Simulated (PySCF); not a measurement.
Compound: Cu(CNMe)(N(SiH3)2), C₂H₉CuN₂Si₂ (singlet state).
Geometry (PBE0-D3(BJ)/def2-SVP, Å), atoms numbered from 1 in this order:
```
atom  x, y, z in Å
Cu1    0.0131   -0.0026    0.0613
C2     0.0101   -0.0098    1.8850
N3     0.0025   -0.0105    3.0502
C4    -0.0088   -0.0106    4.4561
H5     0.4654   -0.9281    4.8329
H6    -1.0447    0.0341    4.8223
H7     0.5432    0.8621    4.8335
N8     0.0151    0.0013   -1.7865
Si9    0.0193    1.5304   -2.5731
Si10  -0.0192   -1.5242   -2.5801
H11    1.2145    1.7506   -3.4606
H12    0.0352    2.6342   -1.5525
H13   -1.1872    1.7671   -3.4408
H14   -1.2265   -1.7216   -3.4565
H15   -0.0416   -2.6323   -1.5645
H16    1.1753   -1.7741   -3.4604
```

The closed-shell ground state was solved at several levels (PySCF, density fitting, gas phase, non-relativistic).

```csv
level,basis functions,HOMO (eV),LUMO (eV),gap (eV),dipole (D)
wB97X-D/def2-SVPD,234,-7.83,0.40,8.23,10.40
PBE/pcSseg-1 (pcSseg-2 on Cu),234,-4.91,-2.04,2.87,9.44
B3LYP/pcSseg-1 (pcSseg-2 on Cu),234,-5.80,-1.36,4.44,10.04
```

Estimate the row for PBE0/pcSseg-1 (pcSseg-2 on Cu), a basis of 234 functions; the other rows only guide the guess.

HOMO -6.02 eV, LUMO -1.14 eV, gap 4.88 eV, dipole 10.19 D.

Over all these levels, which gives the widest orbital gap and which the narrowest?

wB97X-D/def2-SVPD (range-separated hybrid) has the widest, 8.23 eV, and PBE/pcSseg-1 (pcSseg-2 on Cu) (GGA) the narrowest, 2.87 eV. Functional and basis both differ between the two, so the spread mixes both effects.

In the pcSseg-1 (pcSseg-2 on Cu) basis, how does the gap go with the fixed share of exact exchange?

PBE (0 %) 2.87 eV; B3LYP (20 %) 4.44 eV; PBE0 (25 %) 4.88 eV. Each rise in the share widens the gap here.

How far do the dipole and the HOMO energy spread over the levels?

The dipole runs from 9.44 to 10.40 D (mean 10.02 D) and the HOMO from -7.83 to -4.91 eV.

Wall times with 16 atoms in the input: B3LYP/pcSseg-1 Cu:pcSseg-2 NMR shielding, 1.7 min; PBE0/pcSseg-1 Cu:pcSseg-2 NMR shielding, 2.5 min; TDDFT wB97X-D/def2-SVPD, 3.1 min; PBE/pcSseg-1 Cu:pcSseg-2 NMR shielding, 3.5 min. They ran on one thread of AMD EPYC. This isn't a like-for-like benchmark. The hosts were shared with other jobs.
